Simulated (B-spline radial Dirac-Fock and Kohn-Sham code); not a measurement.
# Auger decay of the 3p1/2 hole in Ac²⁺

System: actinium as Ac²⁺, configuration 1s2 2s2 2p6 3s2 3p6 3d10 4s2 4p6 4d10 4f14 5s2 5p6 5d10 6s2 6p6 7s1.

Input file task.json (cfg lists n, l and occupation; rrms is the nuclear radius in fm):

```json
{"items": [{
  "Z": 89,
  "q": 2,
  "cfg": [[1, 0, 2], [2, 0, 2], [2, 1, 6], [3, 0, 2], [3, 1, 6], [3, 2, 10], [4, 0, 2], [4, 1, 6], [4, 2, 10], [4, 3, 14], [5, 0, 2], [5, 1, 6], [5, 2, 10], [6, 0, 2], [6, 1, 6], [7, 0, 1]],
  "A": 227,
  "rrms": 5.6697,
  "do": ["binding", "quiet", "decay"],
  "holes": ["K", "L1", "L2", "L3", "M1", "M2", "M3", "M4", "M5", "N1", "N2", "N3", "N4", "N5", "N6", "N7"]
}]}
```

Run with: `python xray_run.py task.json out`

Model: one-electron (LDA, Dirac) transition rates at Dirac-Fock energies. Program: a radial finite-basis atomic code. Kinetic energies are configuration averages from the vacuum level; the two-hole energies are estimated from single-hole states.

```
transition  kinetic energy (eV)  width (meV)  share (%)
   M2-M4N2                98.08          824        5.8
   M2-M5N2                248.0          920        6.5
   M2-M4N3                292.7          631        4.5
   M2-M3N6                355.5          485        3.4
   M2-M3N7                365.4          410        2.9
   M2-M4N4                542.6          282        2.0
   M2-M4N5                577.3          410        2.9
   M2-M4N6                908.2         2600       18.4
   M2-M4N7                915.4         4080       28.8
   M2-N2N5               2834.7          234        1.7
```

Coster-Kronig rates are the weakest part of this model and often come out 1.5 to 2.5 times too large. The listed channels hold 77 % of the non-radiative rate. Summed by principal shells, of 14.2 eV in all: MMN 80.0 %, MNN 9.1 %, MMO 7.3 %, MNO 2.1 %, MMP 1.0 %, MNP 0.3 %.

Values without a named source are computed, but for edge energies of neutral atoms, which are taken from tables.
